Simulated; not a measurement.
Values are calculated unless marked as measured or tabulated.
Pu75+, 19 electrons, occupied as [Ar] 3d1 (the NIST ground configuration). Level of theory: scalar-relativistic Kohn-Sham, BLYP, spin-polarised, spherical densities, finite nucleus; open shells are filled with parallel spins first (spin-orbit coupling, left out, can overturn this in heavy ions); Fermi nuclear charge, rms radius 5.8948 fm (a radial shooting solver on a logarithmic mesh with Libxc functionals). Some entries of the table are withheld. Estimate them.

| orbital | occ. | eigenvalue (eV) | <r^2> (bohr^2) | <1/r> (bohr^-1) |
|---|---|---|---|---|
| 1s up | 1 | -128642.6 | 0.0002463 | 127.4 |
| 1s down | 1 | -128642.5 | 0.0002463 | 127.4 |
| 2s up | 1 | -29336.73 | 0.003617 | 30.27 |
| 2s down | 1 | -29329.38 | 0.003616 | 30.28 |
| 2p up | 3 | -25324.27 | 0.003250 | 25.00 |
| 2p down | 3 | -25317.91 | 0.003248 | 25.01 |
| 3s up | 1 | -11432.76 | 0.02114 | 11.80 |
| 3s down | 1 | -11423.10 | 0.02115 | 11.79 |
| 3p up | 3 | -10287.09 | 0.02210 | 10.32 |
| 3p down | 3 | -10277.71 | 0.02212 | 10.32 |
| 3d up | 1 | -9488.964 | (1) | 9.562 |
| 3d down | 0 | -9477.071 | (2) | 9.558 |

Answer. 
(1) 3d up <r^2> (bohr^2): 0.01761
(2) 3d down <r^2> (bohr^2): 0.01763

The run behind this needed 0.13 s of wall time on one thread (processor not recorded).
